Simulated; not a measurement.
Reaction (hydrogenolysis of the In–C bond): `[SiH3][CH2][InH][SiH3]` + H₂ → `[SiH3][InH2]` + `C[SiH3]`

Calculated with an electronic-structure code (gas phase, PBE0-D4/def2-TZVP geometries, no zero-point term in ΔE). CCSD(T)/CBS adds triple-zeta CCSD(T) − MP2 to the extrapolated MP2 energy (def2 sets, frozen cores). This one scheme is used for every species. DFT in def2-TZVPP. B3LYP here is the variant with VWN-RPA as its local correlation; programs differ in this. HSE06 is defined as in plane-wave codes. def2 core potentials past Kr. For In outer-core shells are correlated without core-valence functions, which leaves a few kJ/mol of doubt a bond. Each species was taken in one conformer, which may not be the lowest.

`[SiH3][CH2][InH][SiH3]`:

```xyz
13

Si    0.260   -1.626   -1.499
C    -1.006   -1.184   -0.210
In   -1.000    0.939    0.227
Si    0.920    1.930    1.629
H     1.623   -1.255   -1.024
H     0.274   -3.076   -1.842
H     0.009   -0.868   -2.758
H    -2.006   -1.476   -0.540
H    -0.771   -1.718    0.716
H    -2.283    1.899   -0.426
H     0.420    2.890    2.652
H     1.862    2.671    0.742
H     1.699    0.875    2.334
```

H₂:

Z-matrix (Å, degrees):
```
H
H 1 0.746
```

`[SiH3][InH2]`:

Z-matrix (Å, degrees):
```
Si
In 1 2.575
H 1 1.491 2 110.1
H 1 1.488 2 113.2 3 -120.7
H 1 1.491 2 110.5 3 118.3
H 2 1.730 1 119.9 3 -61.8
H 2 1.729 1 122.1 3 118.0
```

`C[SiH3]`:

Z-matrix (Å, degrees):
```
C
Si 1 1.871
H 1 1.092 2 110.8
H 1 1.092 2 110.8 3 -120.0
H 1 1.092 2 110.8 3 120.0
H 2 1.488 1 110.7 3 -179.9
H 2 1.488 1 110.7 3 -59.9
H 2 1.488 1 110.7 3 60.1
```

```
             level  ΔE (kJ/mol)  difference from CCSD(T)/CBS
            PBE-D4        -25.5                         -7.2
          HSE06-D4        -29.9                        -11.6
      CAM-B3LYP-D4        -37.5                        -19.2
           ωB97M-V        -31.1                        -12.8
            revPBE        -35.4                        -17.1
              BLYP        -40.8                        -22.5
            r2SCAN        -30.2                        -11.9
             B3LYP        -43.2                        -24.9
           r2SCANh        -31.9                        -13.6
             HSE06        -36.8                        -18.5
RPA@PBE/def2-TZVPP        -23.6                         -5.3
     CCSD/def2-SVP        -42.4                        -24.1
    MP2/def2-TZVPP        -12.4                          5.9
     HF/def2-QZVPP        -60.0                        -41.7
    MP2/def2-QZVPP         -9.3                          9.0
      HF/CBS(def2)        -60.0                        -41.7
       CCSD(T)/CBS        -18.3                            0
```

Largest T1 diagnostic among the species: 0.014.

In def2-TZVPP, CCSD(T) changes the Hartree–Fock value by +36.7 kJ/mol (the triples alone add +6.8 kJ/mol) and MP2 changes it by +47.8 kJ/mol. From PBE to PBE0 (25 % exact exchange), in def2-TZVPP and without D4, ΔE moves by −4.1 kJ/mol.

CCSD(T)/CBS has its own doubt, a few kJ/mol and more with outer-core shells, so smaller differences from it don't rank the levels.

Wall times of runs on species here (2 to 13 atoms): CCSD(T)/def2-QZVPP single point, 0.15 s on 2 threads; PBE0-D4/def2-TZVPP single point (4 runs), 0.05 to 3 s each on 2 to 4 threads; CAM-B3LYP-D4/def2-TZVPP single point (4 runs), 0.1 to 3.7 s each on 2 to 4 threads; wB97M-V/def2-TZVPP single point (4 runs), 0.15 to 10 s each on 2 to 4 threads; CCSD(T)/def2-TZVPP single point (4 runs), 0.1 s to 2.6 min each on 2 to 4 threads; PBE0-D4/def2-TZVP vibrational analysis (4 runs), 0.15 s to 3.1 min each on 2 to 4 threads. They ran on Arm Neoverse V2 or Intel Xeon Platinum 8488C (where recorded). Some hosts were shared, so the times are rough. The program was a development build.
